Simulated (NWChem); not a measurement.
Species: BNH3Cl2F; SMILES of its parts FB(Cl)Cl.N

```xyz
8

B      0.2717    -0.0001     0.1621
F      1.1413    -0.0001     1.2080
Cl    -0.7164    -1.5412     0.0270
Cl    -0.7164     1.5413     0.0271
N      1.2128     0.0000    -1.1739
H      0.6311     0.0301    -2.0130
H      1.7829    -0.8491    -1.2008
H      1.8248     0.8199    -1.1708
```
Atoms are numbered in this order, from 1.

All runs use the structure optimised with PBE0/def2-SVP.

List the 4 lowest vertical singlet excitations from PBE/6-31+G* (spherical d), full TDDFT (NWChem).


```
state  energy (eV)  oscillator strength  leading excitation (squared amplitude)
-----  -----------  -------------------  --------------------------------------
S1            5.19                0.003                      HOMO → LUMO (1.00)
S2            5.60                0.000                    HOMO−1 → LUMO (1.00)
S3            5.90                0.050                    HOMO−2 → LUMO (0.95)
S4            6.04                0.046                    HOMO−3 → LUMO (0.95)
```
